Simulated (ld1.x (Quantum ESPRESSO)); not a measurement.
rubidium (Rb): TM pseudisation with PBE, scalar-relativistic reference atom.

ld1.x (Quantum ESPRESSO) 7.5 input, shortened:

```
&input
   title='Rb', zed=37., rel=1, dft='PBE', iswitch=3,
   config='[Kr] 4d0 5s0.5 5p0'
 /
 &inputp
   pseudotype=2, tm=.true., lloc=0,
   nlcc=.true., rcore=1.15
 /
3
4P  2  1   6.00   0.00  1.95  1.95  0.0
4D  3  2   0.00   0.00  4.20  4.20  0.0
4S  1  0   2.00   0.00  1.30  1.30  0.0
 &test
   configts(1)='4s2 4p6 4d0 5s0.5 5p0'
 /
```

Occupied shells without a wave of their own: 5s. They enter only through the test configuration that unscreens the potential, and ld1.x also counts them in the model core charge.

What the tests gave:

* Cutoffs needed: 55 Ry and 100 Ry (the cutoffs (Ry, on a coarse ladder) from which the occupation-weighted sum of valence levels, in a spherical-Bessel basis at the reference potential, stays within 10 and 1 mRy of its value at 400 Ry)
* Ghost test: ghost states, extra bound levels that the all-electron valence spectrum of the same l lacks: d at -210.3 eV, p at -53.7 eV; a true bound ghost makes a file unfit for plane-wave use (spherical-Bessel basis up to 400 Ry, 20 bohr box)
* Configuration tests: 1 of 7 tests not solved or not reliable; not counted: 4s2 4p6 4d0 5s0 5p1 (solver errors, printed error -641 eV)

Note: ghost states, extra bound levels that the all-electron valence spectrum of the same l lacks: d at -210.3 eV, p at -53.7 eV. A true bound ghost makes a file unfit for plane-wave use. ld1.x takes every shell without a wave as core, so the model core holds the 5s electrons as well and exchange and correlation see them twice. This cancels in the reference configuration, but the file is broken for other ones, and its errors say nothing about a proper core correction.

Generation and tests took about 2.3 s on one core of a shared server CPU.
